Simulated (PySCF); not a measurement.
[Mn(NCS)6]4-: Mn(II) (d5), charge -4. The structure is a PBE0-D3(BJ)/def2-SVP, IEF-PCM water geometry optimised for multiplicity 6; coordination octahedral, point group C2, metal–donor distances 2.23 Å.

```
19

Mn    0.0000    0.0000    0.0000
N     0.0007    2.2341    0.0005
C     0.0215    3.4119    0.0124
S     0.0507    5.0469    0.0297
N    -0.0014   -2.2321    0.0024
C    -0.0099   -3.4101    0.0145
S    -0.0227   -5.0450    0.0320
N     0.0005   -0.0024    2.2351
C     0.0093   -0.0391    3.4125
S     0.0215   -0.0911    5.0469
N     0.0024   -0.0005   -2.2351
C     0.0391   -0.0093   -3.4125
S     0.0911   -0.0215   -5.0469
N     2.2321    0.0014   -0.0024
C     3.4101    0.0099   -0.0145
S     5.0450    0.0227   -0.0320
N    -2.2341   -0.0007   -0.0005
C    -3.4119   -0.0215   -0.0124
S    -5.0469   -0.0507   -0.0297
```

Method (PySCF 2.14, density fitting): CASSCF(5,5) with orbitals averaged over all microstates of the shell, strongly contracted NEVPT2 on the averaged canonical orbitals; basis x2c-TZVPall on the metal, x2c-SVPall elsewhere; spin-free X2C; IEF-PCM water; spin-orbit coupling by state interaction with the mean-field operator over all roots.

(1) What is the ground state?

(2) Which is the lowest state of another spin?

(3) Give the fitted ligand-field and repulsion parameters.

(4) What are the magnetic parameters?

Gaps between spin states lean to high spin in this active space.

The job took 2.7 min on one thread of Intel Xeon Platinum 8488C (shared host), with 324 basis functions and a peak of 1.2 GiB, launched as `OMP_NUM_THREADS=1 python lf_run.py task.json out`.

Results:

(1) 6A (from 6A1g) (S = 5/2, orbital degeneracy 1), with 3.0 electrons in the lower (t2g-type) set and 2.0 in the upper (eg-type) set, by NEVPT2.

(2) 4B (from 4T1g) at 20310 cm⁻¹ by NEVPT2; CASSCF alone puts it at 25206 cm⁻¹ above the same ground state.

(3) At CASSCF level (the NEVPT2 levels don't fit a ligand-field model well): orbital energies 0, 3, 7, 7762, 7801 cm⁻¹; 10Dq = 7778 cm⁻¹ (difference of the means of the two sets); B = 1063 cm⁻¹; C = 3950 cm⁻¹; B over its free-ion value at the same level 0.956; rms of the fit 171 cm⁻¹; ζ = 311 cm⁻¹ (free ion 317).

(4) The ground multiplet follows a spin Hamiltonian with S = 5/2, g = 2.002, 2.002, 2.002, D = 0 (spin-orbit part alone); the lowest levels hold 100 % of the spin-free ground state. μeff is 5.92 μB at 300 K and 5.92 μB at 10 K; the spin-only value is 5.92 μB.
